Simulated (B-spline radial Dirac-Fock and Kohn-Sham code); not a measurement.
Calculated with a radial finite-basis atomic code, using ΔSCF Dirac-Fock with Breit, self-energy and vacuum polarisation, finite nucleus, configuration average. Free neutral atoms.

Question: Order these X-ray lines by photon energy, lowest first.
A. U Lβ2
B. Cf Lβ3
C. Cf Lα1
D. Ac Lβ3
E. U Lα1
F. Sr Kβ3

Answer: E (13612.8 eV), C (15656.4 eV), F (15821.7 eV), D (15929.7 eV), A (16424.0 eV), B (20893.5 eV).
